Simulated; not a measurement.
One change: `[CH3][SnH]([OH])[AlH2]` becomes `[CH3][SnH]([OH])[OH]`.

PBE0-D4/def2-TZVP geometries, multiplicity 1. Each molecule was computed in one conformer, which needn't be the lowest.

Elements past krypton have def2 core potentials.

```csv
property,`[CH3][SnH]([OH])[AlH2]`
HOMO–LUMO gap (PBE/def2-TZVPP) / eV,2.81
HOMO–LUMO gap (PBE0/def2-TZVPP) / eV,4.72
HOMO energy (PBE/def2-TZVPP) / eV,-5.83
LUMO energy (PBE0/def2-TZVPP) / eV,-2.29
size of the dipole moment (PBE/def2-TZVPP) / D,1.52
HOMO energy (ωB97M-V/def2-TZVPP) / eV,-9.00
```

(1) Give the same properties after the change, and the shifts. (An estimate is asked.)

Results:

(1) The program gave:
```tsv
property	`[CH3][SnH]([OH])[OH]`	shift
HOMO–LUMO gap (PBE/def2-TZVPP) / eV	5.49	2.68
HOMO–LUMO gap (PBE0/def2-TZVPP) / eV	8.05	3.33
HOMO energy (PBE/def2-TZVPP) / eV	-6.60	-0.77
LUMO energy (PBE0/def2-TZVPP) / eV	-0.16	2.13
size of the dipole moment (PBE/def2-TZVPP) / D	1.10	-0.42
HOMO energy (ωB97M-V/def2-TZVPP) / eV	-10.56	-1.56
```

With PBE0 the HOMO falls by 1.21 eV and the LUMO rises by 2.13 eV, so the gap widens by about 3.34 eV. PBE moves the HOMO by -0.77 eV and ωB97M-V by -1.56 eV. Dipoles are sizes alone; their direction can turn.

Positive LUMOs are unbound, so they and the gaps depend on the basis.

Wall times of runs on species here (10 to 11 atoms): PBE0-D4/def2-TZVPP single point (2 runs), 2.2 to 3.4 s each; B97M-V/def2-TZVPP single point, 7.5 s; PBE0-D4/def2-TZVP vibrational analysis, 1.7 min; PBE0-D4/def2-TZVP relaxation (2 runs), 83 s to 3.6 min each. They ran on 4 threads of Arm Neoverse V1 (where recorded). Some hosts were shared, so the times are rough. The program was a development build.
